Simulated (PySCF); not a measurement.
B(F)3(OMe2) (C2H6BF3O), SMILES COC.FB(F)F (of its parts, which are bonded in the computed structure), neutral, multiplicity 1.

Geometry optimised at PBE-D3(BJ)/def2-SVP. The isomer is the one that the SMILES or the coordinates give; other isomers of the formula were not compared.

Two levels are set side by side: TDA-PBE/def2-SVPD (PySCF) and TDA-M06-2X/def2-SVPD (PySCF). Vertical, same geometry. The lowest singlet is HOMO→LUMO 99 % with PBE and HOMO→LUMO 65 %, HOMO→LUMO+3 13 % with the other functional; states are paired by order. Differences are taken from unrounded values.

```
quantity                              TDA-PBE
------------------------------------  -------
lowest singlet excitation (eV)           7.53
lowest triplet excitation (TDA) (eV)     7.35
```

### Question
These are the TDA-PBE values. What does TDA-M06-2X give? (The exact figures need the calculation; the answer reports its results.)

### Answer

```json
[
 {"quantity": "lowest singlet excitation (eV)", "TDA-M06-2X": "8.96", "TDA-PBE minus TDA-M06-2X": "-1.43"},
 {"quantity": "lowest triplet excitation (TDA) (eV)", "TDA-M06-2X": "8.58", "TDA-PBE minus TDA-M06-2X": "-1.23"}
]
```

A lower first singlet is the usual sign of a functional without exact exchange. Differences between two approximate levels are no errors against the true value.

Rough cost on one machine, each run with all the roots and properties that it gave: TDA-M06-2X against TDA-PBE about 10 times.
